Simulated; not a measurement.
Results of a calculation; reference values are marked as such.
Q: Spin polarisation of the 4d9 shell in the palladium ion Pd+. Start: [Kr] 4d(up 4.5, down 4.5); electrons of 4d are moved from spin down to spin up, other shells keep equal spins. Code: a radial shooting solver on a logarithmic mesh with Libxc functionals. Model: non-relativistic Kohn-Sham, TPSS, spin-polarised, spherical densities, point nucleus; meta-GGA in the generalised Kohn-Sham scheme. Estimate the energy gained and the exchange splitting at a moment of 1 Bohr magnetons.

A: At moment 1 the spin-polarisation energy is -0.178 eV and the 4d exchange splitting 0.712 eV, that is 0.712 eV per Bohr magneton; E = -I m^2/4 would give I = 0.712 eV.

Time and hardware: two timed runs behind this took 0.16 s of wall time each, on one thread (processor not recorded).
